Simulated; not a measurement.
Cost against result

Saddle point of C2H7NSi, singlet (C₂H₃N (CC#N) + SiH₄ → C₂H₇NSi (CC=N[SiH3]); bonds formed: Si1–N6, H2–C7; bonds broken: Si1–H2), PBE0-D4/def2-TZVP structure:

```xyz
11
angstrom
Si -0.4455 0.8529 -1.3835
H -0.4690 -0.5428 -0.5207
H 0.6759 0.7820 -2.3476
H -1.6009 0.2441 -2.1638
H -1.0661 2.1415 -0.9735
N 0.8936 1.1387 0.1457
C 0.4500 0.0704 0.4657
C 0.3988 -0.9794 1.4997
H 0.7061 -1.9402 1.0840
H -0.6172 -1.0769 1.8869
H 1.0744 -0.6903 2.3071
```

Barriers are electronic and count from the start structure reached by relaxing down the imaginary mode.

Computed with an electronic-structure code (basis: as named in each row); correlated methods freeze the cores. B3LYP uses VWN-RPA correlation. Extrapolation: Hartree–Fock as exp(−7.88 √X), correlation as X^−2.97.

Times are rough, for one single point on 4 threads of a shared host (Arm Neoverse V2).

The estimate by CCSD(T) at an estimated basis limit (MP2 extrapolated from triple and quadruple zeta, plus CCSD(T) − MP2 in triple zeta) is 2.332 eV.

| method | basis | time (s) | barrier (eV) | method less estimate |
| --- | --- | --- | --- | --- |
| HF | STO-3G | under 1 | 4.710 | 2.378 |
| PBE-D4 | STO-3G | under 1 | 3.221 | 0.890 |
| SPW92 | def2-SVP | under 1 | 1.664 | -0.668 |
| B3LYP-D4 | 6-31G | under 1 | 3.181 | 0.849 |
| PBE-D4 | def2-SVP | under 1 | 2.028 | -0.304 |
| PBE0-D4 | def2-SVP | under 1 | 2.164 | -0.167 |
| SPW92 | def2-TZVPP | 1 | 1.585 | -0.747 |
| PBE-D4 | def2-TZVPP | 2 | 1.943 | -0.389 |
| BLYP-D4 | def2-TZVPP | 2 | 2.244 | -0.088 |
| BHLYP-D4 | def2-TZVPP | 2 | 2.440 | 0.108 |
| PBE0-D4 | def2-TZVPP | 2 | 2.051 | -0.280 |
| CAM-B3LYP-D4 | def2-TZVPP | 2 | 2.370 | 0.039 |
| B3LYP-D4 | def2-TZVPP | 3 | 2.308 | -0.024 |
| CCSD(T) | def2-SVP | 3 | 2.684 | 0.353 |
| wB97M-V | def2-SVP | 3 | 2.337 | 0.006 |
| r2SCAN-D4 | def2-TZVPP | 3 | 2.048 | -0.283 |
| r2SCAN0-D4 | def2-TZVPP | 5 | 2.117 | -0.215 |
| PBE-QIDH | def2-TZVPP | 5 | 2.211 | -0.121 |
| wB97X-V | def2-TZVPP | 6 | 2.299 | -0.033 |
| RPA on PBE | def2-TZVPP | 6 | 2.407 | 0.076 |
| B2PLYP | def2-TZVPP | 6 | 2.407 | 0.076 |
| B97M-V | def2-TZVPP | 7 | 2.130 | -0.202 |
| wB97M-V | def2-TZVPP | 7 | 2.258 | -0.074 |
| MP2 | def2-QZVPP | 18 | 2.367 | 0.035 |
| CCSD(T) | def2-TZVPP | 81 | 2.403 | 0.071 |

All methods are single points on the PBE0-D4 structures.

T1 diagnostic: at most 0.016.
